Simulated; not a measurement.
Reactions of Ge2H6O, SMILES `[OH][GeH2][GeH3]`.

Isolated molecules relaxed with PBE0-D4/def2-TZVP; ΔE leaves out vibrations. CCSD(T)/CBS is the MP2 limit (def2-TZVPP, def2-QZVPP) plus CCSD(T) − MP2 in def2-TZVPP, frozen cores. This one scheme is used for every species. Open shells (•) are unrestricted, without spin–orbit coupling. For Ge outer-core shells are correlated without core-valence functions, which leaves a few kJ/mol of doubt a bond. Scalar relativity is left out up to krypton. Each species was taken in one conformer, which may not be the lowest.

| reaction | CCSD/CBS(def2) (kJ/mol) | CCSD(T)/CBS(def2) (kJ/mol) |
| --- | --- | --- |
| `[OH][GeH2][GeH3]` + `[SiH3][SiH2][SiH2][GeH3]` → `[GeH3][SiH2][SiH2][SiH2][GeH2][GeH3]` + H₂O | -21 | -26 |
| `[OH][GeH2][GeH3]` + `[CH3][GeH2][F]` → `[CH3][GeH2][GeH3]` + `[OH][GeH2][F]` | -16 | -17 |
| `[OH][GeH2][GeH3]` + `C#[C][AlH2]` → `C#[C][GeH2][OH]` + `[AlH2][GeH3]` | 45 | 45 |
| `[OH][GeH2][GeH3]` + `C[O][Ge]([CH3])([OH])[OH]` → `[CH3][Ge]([OH])([OH])[GeH3]` + `C[O][GeH2][OH]` | 18 | 17 |
| `[OH][GeH2][GeH3]` + `CNBF` → `C[N]([GeH3])BF` + `[OH][GeH3]` | 27 | 26 |
| `[OH][GeH2][GeH3]` + H₂S → `[SH][GeH3]` + `[OH][GeH3]` | -14 | -13 |
| `[OH][GeH2][GeH3]` + `F[C](F)F`• → `[OH][GeH][GeH3]`• + trifluoromethane | -111 | -113 |
| `[OH][GeH2][GeH3]` + `N[SiH](O)O` → `[OH][GeH2][NH][SiH](O)O` + GeH₄ | -14 | -16 |
| `[OH][GeH2][GeH3]` + `FC1(F)O[SiH2][SiH2]1` → `[OH][GeH2][GeH2][F]` + `FC1O[SiH2][SiH2]1` | -74 | -73 |
| `[OH][GeH2][GeH3]` + `C=[C]([AlH2])BO` → `[OH][GeH]([OH])[GeH3]` + `B[C](=C)[AlH2]` | 99 | 99 |

Largest T1 diagnostic: 0.014, for `F[C](F)F`•.

Wall times of runs on species here (3 to 20 atoms): PBE0-D4/def2-TZVPP single point (30 runs), 0.2 to 13 s each on 2 to 8 threads, plus one NVIDIA H100 GPU for 4 of the runs; PBE0-D4/def2-TZVP vibrational analysis (22 runs), 0.8 s to 2.9 min each on 2 to 8 threads. They ran on various AMD EPYC, Arm Neoverse and Intel Xeon processors (where recorded). Some hosts and some GPUs were shared with other jobs. The program was a development build.
